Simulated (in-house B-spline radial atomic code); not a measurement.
Atomic self-consistent-field run: Th⁸⁷⁺. Method: Dirac-Hartree-Fock, average of configuration, Fermi nucleus of rms radius 5.7848 fm. Calculated with an all-electron radial atomic-structure program (B-spline basis).

Command:
```bash
python run_scf.py task.json out
```
Settings (nuclear radius in fm, mass in u):
```
Z                90
configuration    [He] 2s1
hamiltonian      dirac
method           hf
spin_polarised   False
nucleus          fermi
rms_radius       5.7848
atomic_mass      232.03805
speed_of_light   137.035999084
```

Output (hartree, bohr):
```
 radial grid: 49 intervals, B-splines of order 8, outer radius 0.4561 bohr

 iter        energy (Eh)    residual
    1      -10298.160597    1.00e+01
    2      -10301.752933    4.51e-02
    3      -10301.752955    2.25e-02
    4      -10301.752961    1.12e-02
    5      -10301.752963    3.72e-05
    6      -10301.752963    1.22e-08

 total energy                    -10301.75296
 kinetic                           13645.9325
 electron-nucleus                 -24060.3214
 electron-electron                   112.6359

 first-order corrections (not in the total)
   Gaunt                            12.5575
   retardation                      -0.1660
   frequency dependence              0.0214
   self-energy                      25.7581
   Uehling                          -6.5361
   Wichmann-Kroll                    0.3381
   recoil                            0.0244

 orbital      occ     eigenvalue          <r>       <r^2>       <1/r>     <1/r^2>       <r^4>       r_max    small
 1s1/2      2.000     -4521.3124     0.014038 0.000275651     118.201     37466.2 2.14653e-07    0.008436  1.22e-01
 2s1/2      1.000     -1146.4922    0.0561267  0.00378578     31.0442     6268.11 2.50617e-05     0.04891  3.06e-02

 Slater integrals (Eh)
   F0(1s1/2,1s1/2)              68.303591
   F0(1s1/2,2s1/2)              23.756275
   G0(1s1/2,2s1/2)               3.180192
   F0(2s1/2,2s1/2)              16.201987
```


For the Dirac Hamiltonian the kinetic term is c α·p + (β - 1)c².

Timing: a run of the calculation behind this needed 0.31 s of wall time on one thread (processor not recorded).
